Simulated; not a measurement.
Fr, 87 electrons, occupied as [Rn] 7s1. All-electron calculation, scalar-relativistic Kohn-Sham, r2SCAN, spin-unpolarised, spherical densities, finite nucleus; meta-GGA in the generalised Kohn-Sham scheme; Fermi nuclear charge, rms radius 5.6951 fm. Program: a radial shooting solver on a logarithmic mesh with Libxc functionals.

Normalised radial functions P(r) = r R(r), r in bohr:

```
   r/bohr * 5s (the largest magnitude, 1.22, reaches the edge; | marks zero)
0.0009489                             |  *
 0.001558                             |  *
 0.002559                             |    *
 0.004168                             |     *
 0.006845                             |     *
  0.01124                             |   *
  0.01846                            *|
  0.03031                      *      |
  0.04978                      *      |
  0.08174                             |    *
   0.1332                             |          *
   0.2187                  *          |
   0.3591                   *         |
   0.5897                             |                          *
   0.9683                             |                     *
     1.59                             |  *
    2.611                             *
    4.254                             *
    6.985                             *
    11.47                             *
    18.84                             *
```

5s: eigenvalue -225.62 eV, 4 radial nodes at r = 0.0170, 0.0692, 0.179, 0.410 bohr, <r> = 0.752 bohr, 90 % of the charge inside 1.06 bohr.

The calculation behind this took 0.13 s of wall time on one thread (processor not recorded).
